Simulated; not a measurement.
Reactions of `N[Si](N)([SiH3])[SiH3]`.

Isolated molecules relaxed with PBE0-D4/def2-TZVP; ΔE leaves out vibrations. CBS: MP2 limit from def2 TZ/QZ plus the TZ coupled-cluster correction, frozen cores. This one scheme is used for every species. Functionals use def2-TZVPP. B3LYP here is the variant with VWN-RPA as its local correlation; programs differ in this. For Ge outer-core shells are correlated without core-valence functions, which leaves a few kJ/mol of doubt a bond. Scalar relativity is left out up to krypton. Each species was taken in one conformer, which may not be the lowest.

```
                                                                                       reaction  ωB97X-V (kJ/mol)  ωB97M-V (kJ/mol)  PBE-D4 (kJ/mol)  B3LYP-D4 (kJ/mol)
    `N[Si](N)([SiH3])[SiH3]` + `[CH3][GeH2][CH2]N` → `C[Si](N)(N)[SiH3]` + `N[CH2][GeH2][SiH3]`               -40               -45              -37                -41
              `N[Si](N)([SiH3])[SiH3]` + `O[SiH]1CN1` → `N[Si](O)([SiH3])[SiH3]` + `N[SiH]1CN1`                -2                -1                0                 -1
          `N[Si](N)([SiH3])[SiH3]` + `C[B](F)[AlH2]` → `N[Si](N)([AlH2])[SiH3]` + `CB(F)[SiH3]`                -7                -7              -10                 -7
                      `N[Si](N)([SiH3])[SiH3]` + `OB(O)F` → `N[Si](N)(O)[SiH3]` + `OB(F)[SiH3]`                25                25               35                 30
                                           `N[Si](N)([SiH3])[SiH3]` → `N[Si]N` + `[SiH3][SiH3]`               112                94              113                101
                                `N[Si](N)([SiH3])[SiH3]` + H₂O → `N[Si](O)([SiH3])[SiH3]` + NH₃               -46               -45              -42                -45
 `N[Si](N)([SiH3])[SiH3]` + `O[SiH2][NH][AlH2]` → `[AlH2][NH][SiH2]O[SiH3]` + `N[SiH](N)[SiH3]`              -107              -111              -80               -108
                     `N[Si](N)([SiH3])[SiH3]` + `[SiH3]P` → `[SiH3]P[SiH3]` + `N[SiH](N)[SiH3]`               -30               -33              -23                -27
                                    `N[Si](N)([SiH3])[SiH3]` + H₂O → `N[Si](N)(O)[SiH3]` + SiH₄              -124              -129              -99               -122
`N[Si](N)([SiH3])[SiH3]` + `O[SiH2][BH][GeH3]` → `[SiH3][SiH2][BH][GeH3]` + `N[Si](N)(O)[SiH3]`               -50               -53              -52                -50
```

Task: Give the CCSD(T)/CBS values in the same order. (Best estimate.)

Result: Computed: -40, 0, -9, 27, 106, -41, -109, -32, -120, -53 kJ/mol.

Largest T1 diagnostic: 0.014, for `[SiH3][SiH2][BH][GeH3]`.

Wall-clock times of runs on species here (3 to 15 atoms): PBE-D4/def2-TZVPP single point (25 runs), 0.25 to 4.6 s each on 2 to 4 threads, plus one NVIDIA H100 GPU for 4 of the runs; B97M-V/def2-TZVPP single point (17 runs), 0.55 to 15 s each on 2 to 4 threads; wB97M-V/def2-TZVPP single point (25 runs), 0.55 to 21 s each on 2 to 4 threads, plus one NVIDIA H100 GPU for 4 of the runs; PBE0-D4/def2-TZVP vibrational analysis (17 runs), 0.8 s to 3 min each on 2 to 4 threads. They ran on various AMD EPYC, Arm Neoverse and Intel Xeon processors (where recorded). Some hosts and some GPUs were shared, so the times are rough. The program was a development build.
